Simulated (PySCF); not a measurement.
Someone meant to run PySCF with CCSD/6-31G on C$_{3}$H$_{3}$ (SMILES C1=C[CH-]1), charge -1, singlet, at a GFN2-xTB geometry (in this run its highest filled SCF level lies above zero, so its values depend strongly on the basis, on diffuse functions most of all).

Here is a job for PySCF.
```python
from pyscf import gto, scf, cc

mol = gto.Mole()
mol.atom = '''
    C     0.12759886    0.00235050    0.97980862
    C     0.04914638   -0.65013550   -0.42875685
    C     0.03020025    0.65085982   -0.42941053
    H    -1.00514422   -0.01391574    1.43690629
    H    -0.09632726   -1.50864710   -1.08261999
    H    -0.14020148    1.50411391   -1.08413373
'''
mol.basis = '6-31g'
mol.charge = -1
mol.verbose = 5
mol.spin = 1
mol.build()

mf = scf.RHF(mol)
mf.kernel()

mycc = cc.CCSD(mf)
mycc.kernel()
print('E(CCSD) = %.10f' % mycc.e_tot)
mf.analyze()
```

It wrote (shortened):

```
Traceback (most recent call last):
  File "input.py", line 16, in <module>
  File "site-packages/pyscf/gto/mole.py", line 2604, in build
  File "site-packages/pyscf/gto/mole.py", line 2392, in nelec
RuntimeError: Electron number 22 and spin 1 are not consistent
Note mol.spin = 2S = Nalpha - Nbeta, not 2S+1
```

### Question
Why isn't this the intended calculation, and what should change?

### Answer
spin was given the multiplicity 2S+1, but PySCF reads 2S. The program stops before any SCF cycle: `RuntimeError: Electron number 22 and spin 1 are not consistent`. Mend: spin=0.
```diff
 mol.charge = -1
-mol.spin = 1
 mol.build()
```
The mended run converges to -115.33628 Eh.
